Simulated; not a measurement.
Po XVII, 68 electrons, occupied as [Xe] 4f14.

Calculated with a radial shooting solver on a logarithmic mesh with Libxc functionals: non-relativistic Kohn-Sham, LB94 model potential, spin-polarised, spherical densities, point nucleus; relativity is left out, which matters for an element this heavy.

Energy parts (eV):
kinetic: 561375.15
electron-nucleus: -1311681.49
Hartree: 199755.76
(The LB94 potential has no energy functional, so no total or exchange-correlation energy is given.)

Orbitals (lengths in bohr, moments of r in powers of bohr; r(max) is where P^2 peaks):
orbital  occ.  eigenvalue (eV)       <r^4>      <r>   r(max)
1s          2        -83629.49   4.716e-07  0.01800  0.01196
2s          2        -14476.46  0.00007490  0.07558  0.06483
2p          6        -13975.35  0.00004664  0.06379  0.05022
3s          2        -3753.445    0.002479   0.1895   0.1763
3p          6        -3511.515    0.002171   0.1802   0.1656
3d         10        -3058.823    0.001417   0.1567   0.1295
4s          2        -1110.290     0.05194   0.4123   0.3900
4p          6        -1002.572     0.05461   0.4138   0.3878
4d         10        -803.0346     0.06008   0.4146   0.3775
4f         14        -530.7613     0.07208   0.4122   0.3273
5s          2        -443.9765      0.8494   0.8414   0.8089
5p          6        -402.8722       1.006   0.8745   0.8367

The highest occupied level is 5p at -402.87 eV. The electron density at the nucleus is 4.266e+05 e/bohr^3. For comparison, the ionisation energy in NIST's Atomic Spectra Database is 416 eV (theoretical). In exact Kohn-Sham theory the highest level is minus the ionisation energy; the functional's error, spin-orbit coupling or QED terms that a run lacks, the filling of open shells and the uncertainty of a tabulated value can all part the two. Summed over all electrons, <r^2> = 13.65 bohr^2, which gives a Langevin (diamagnetic) susceptibility term of -10.8 x 10^-6 cm^3/mol. The density falls to 0.001 e/bohr^3 at r = 1.94 bohr.

The run behind this took 0.17 s (wall time) on one thread (processor not recorded).
